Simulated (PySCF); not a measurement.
Species: Cu(py)(vinyl), C7H8CuN (singlet state).
Cartesian coordinates in Å at the PBE0-D3(BJ)/def2-SVP level; atoms count from 1:
```
atom  x, y, z in Å
Cu1   -0.062   -0.130   -1.517
N2    -0.047   -0.193    0.426
C3    -1.143    0.123    1.129
C4    -1.173    0.092    2.518
C5    -0.021   -0.281    3.206
C6     1.118   -0.609    2.474
C7     1.063   -0.553    1.087
H8    -2.024    0.410    0.549
H9    -2.090    0.358    3.045
H10   -0.011   -0.315    4.298
H11    2.044   -0.908    2.969
H12    1.933   -0.802    0.474
C13   -0.080   -0.082   -3.406
C14    0.185    0.982   -4.180
H15   -0.322   -1.002   -3.967
H16    0.442    1.965   -3.763
H17    0.162    0.943   -5.281
```

Computed at PBE0/pcSseg-1 (pcSseg-2 on Cu) (PySCF, non-relativistic), with Q(63Cu) = −0.22 b, Q(14N) = 0.02044 b: Cu1, 63Cu (I = 3/2): χzz = 57.99 MHz, η = 0.071; N2, 14N (I = 1): χzz = -3.715 MHz, η = 0.248.

Task: Where would the pure quadrupole (NQR) lines of 63Cu at Cu1 fall for the rigid, isolated species?

Result: From ν = (|χ|/2)√(1 + η²/3): ν = 29.02 MHz (copper bonded to C and N).

Task: Find the zero-field quadrupole resonance frequencies of 14N at N2.

Result: From ν± = (3/4)|χ|(1 ± η/3) and ν0 = |χ|η/2: ν+ 3.016 MHz, ν− 2.556 MHz, ν0 0.460 MHz (nitrogen bonded to 2 C and Cu).

In a crystal, neighbours and librations shift these lines. With a basis this small, the couplings can be 20 % off. Field gradients at transition-metal nuclei can change strongly with the functional.

Run time: the PBE0/pcSseg-1 Cu:pcSseg-2 NMR shielding run behind this (17 atoms in its input) took 42 s of wall time on 2 threads of Intel Xeon 6975P-C, with a peak memory of 2.2 GiB. The host was shared with other jobs.
